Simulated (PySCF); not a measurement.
Isomers of C6H8N2, mass 108.069 u with the commonest isotopes. Method used: CAM-B3LYP/def2-SVPD in PySCF (dipole) on a GFN2-xTB geometry, gas phase. One conformer each, none proved a minimum here; rigid rotors.

Problem. Order these by out-of-plane moment Σ m c² = (Ia + Ib − Ic)/2, smallest first.
A. `[CH2:1]=[CH:2]/[CH:3]=[N:4]\[N:5]=[CH:6]\[CH:7]=[CH2:8]` with C1–C2–C3–N4 -178°, C3–N4–N5–C6 105°, N5–C6–C7–C8 178°
B. `Cc1ccnnc1C`
C. `[CH2:1]=[CH:2][CH2:3][n:4]1[cH:5][cH:6][n:7][cH:8]1` with C1–C2–C3–N4 -124°, C2–C3–N4–C5 -95°
D. `[CH2:1]=[CH:2][c:3]1[n:4][cH:5][cH:6][n:7]1[CH3:8]` with C1–C2–C3–N4 0°
E. `[CH3:1][CH2:2][c:3]1[n:4][cH:5][cH:6][cH:7][n:8]1` with C1–C2–C3–N4 93°
F. `[CH3:1][NH:2][c:3]1[cH:4][cH:5][n:6][cH:7][cH:8]1` with C1–N2–C3–C4 -168°

Solution. D (1.59 u·Å²), F (1.97 u·Å²), B (3.12 u·Å²), A (11.32 u·Å²), E (20.63 u·Å²), C (23.24 u·Å²).

Problem. Order these by rotational constant A, smallest first.
A. `[CH2:1]=[CH:2][CH2:3][n:4]1[cH:5][cH:6][n:7][cH:8]1` with C1–C2–C3–N4 -124°, C2–C3–N4–C5 -95° (1-allylimidazole)
B. `[CH2:1]=[CH:2][c:3]1[n:4][cH:5][cH:6][n:7]1[CH3:8]` with C1–C2–C3–N4 0°
C. `[CH3:1][NH:2][c:3]1[cH:4][cH:5][n:6][cH:7][cH:8]1` with C1–N2–C3–C4 -168°
D. `Cc1ccnnc1C`
E. `[CH3:1][CH2:2][c:3]1[n:4][cH:5][cH:6][cH:7][n:8]1` with C1–C2–C3–N4 93°
F. `[CH2:1]=[CH:2]/[CH:3]=[N:4]\[N:5]=[CH:6]\[CH:7]=[CH2:8]` with C1–C2–C3–N4 -178°, C3–N4–N5–C6 105°, N5–C6–C7–C8 178°

Solution. D (3275 MHz), B (3484 MHz), E (4806 MHz), C (5308 MHz), A (5876 MHz), F (6534 MHz).

Problem. Order these by rotational constant B, largest first.
A. `[CH2:1]=[CH:2][c:3]1[n:4][cH:5][cH:6][n:7]1[CH3:8]` with C1–C2–C3–N4 0°
B. `[CH2:1]=[CH:2][CH2:3][n:4]1[cH:5][cH:6][n:7][cH:8]1` with C1–C2–C3–N4 -124°, C2–C3–N4–C5 -95°
C. `[CH2:1]=[CH:2]/[CH:3]=[N:4]\[N:5]=[CH:6]\[CH:7]=[CH2:8]` with C1–C2–C3–N4 -178°, C3–N4–N5–C6 105°, N5–C6–C7–C8 178°
D. `[CH3:1][NH:2][c:3]1[cH:4][cH:5][n:6][cH:7][cH:8]1` with C1–N2–C3–C4 -168°
E. `[CH3:1][CH2:2][c:3]1[n:4][cH:5][cH:6][cH:7][n:8]1` with C1–C2–C3–N4 93°
F. `[CH3:1][CH2:2][c:3]1[cH:4][n:5][cH:6][cH:7][n:8]1` with C1–C2–C3–C4 85°
G. `Cc1ccnnc1C`

Solution. G (2303 MHz), A (2030 MHz), E (1612 MHz), F (1573 MHz), D (1531 MHz), B (1281 MHz), C (803.0 MHz).

```json
{"SMILES": "C=C/C=N\\N=C\\C=C", "point group": "C1", "Ia (u·Å²)": "77.34", "Ib (u·Å²)": "629.37", "Ic (u·Å²)": "684.06", "κ": "-0.98", "μa (D)": "0.48", "μb (D)": "1.48", "μc (D)": "0.75"}
{"SMILES": "C=CCn1ccnc1", "point group": "C1", "Ia (u·Å²)": "86.01", "Ib (u·Å²)": "394.56", "Ic (u·Å²)": "434.09", "κ": "-0.95", "μa (D)": "3.53", "μb (D)": "1.99", "μc (D)": "0.80"}
{"SMILES": "CCc1ncccn1", "point group": "near Cs", "Ia (u·Å²)": "105.15", "Ib (u·Å²)": "313.44", "Ic (u·Å²)": "377.33", "κ": "-0.84", "μa (D)": "1.66", "μb (D)": "0.04", "μc (D)": "0.47"}
{"SMILES": "C=Cc1nccn1C", "point group": "Cs", "Ia (u·Å²)": "145.07", "Ib (u·Å²)": "249.00", "Ic (u·Å²)": "390.88", "κ": "-0.33", "μa (D)": "1.62", "μb (D)": "3.56", "μc (D)": "0.00"}
{"SMILES": "CNc1ccncc1", "point group": "C1", "Ia (u·Å²)": "95.21", "Ib (u·Å²)": "330.12", "Ic (u·Å²)": "421.38", "κ": "-0.84", "μa (D)": "4.29", "μb (D)": "0.89", "μc (D)": "0.36"}
{"SMILES": "Cc1ccnnc1C", "point group": "Cs", "Ia (u·Å²)": "154.29", "Ib (u·Å²)": "219.43", "Ic (u·Å²)": "367.48", "κ": "-0.02", "μa (D)": "3.12", "μb (D)": "3.41", "μc (D)": "0.00"}
{"SMILES": "CCc1cnccn1", "point group": "C1", "Ia (u·Å²)": "105.36", "Ib (u·Å²)": "321.38", "Ic (u·Å²)": "386.07", "κ": "-0.85", "μa (D)": "0.68", "μb (D)": "0.12", "μc (D)": "0.01"}
```

Time and hardware: 7 timed runs behind this (TDDFT CAM-B3LYP/def2-SVPD; inputs of 16 atoms) needed 39 to 61 s of wall time each (median 52 s), on one thread of Arm Neoverse V2 or Intel Xeon Platinum 8375C (where recorded). Some hosts were shared with other jobs.
